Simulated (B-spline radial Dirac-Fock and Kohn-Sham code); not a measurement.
# X-ray scattering factor of At²⁵⁺

System: the At²⁵⁺ ion, [Kr] 4d10 4f14.

Method: Dirac-Fock densities. Computed with an atomic code on a B-spline grid. f₀ is the Fourier transform of the spherical electron density, S the Waller-Hartree incoherent function, and s = sin θ/λ.

```
s (Å⁻¹)      f₀       S
      0  60.000   0.000
   0.05  59.885   0.083
    0.1  59.544   0.329
   0.15  58.981   0.732
    0.2  58.206   1.282
   0.25  57.233   1.964
    0.3  56.077   2.763
   0.35  54.758   3.661
    0.4  53.294   4.640
   0.45  51.709   5.681
    0.5  50.025   6.768
    0.6  46.451   9.019
    0.7  42.748  11.290
    0.8  39.073  13.511
    0.9  35.555  15.642
      1  32.288  17.667
    1.1  29.333  19.583
    1.2  26.720  21.396
    1.4  22.519  24.755
    1.6  19.515  27.821
    1.8  17.408  30.638
      2  15.888  33.214
    2.5  13.228  38.567
      3  11.001  42.474
    3.5   9.006  45.334
      4   7.419  47.525
      5   5.536  50.718
      6   4.640  52.926
```

f₀ starts at the number of electrons, 60, and has fallen to half at s ≈ 1.08 Å⁻¹. The sum of ⟨r²⟩ over the electrons is 6.227 bohr².
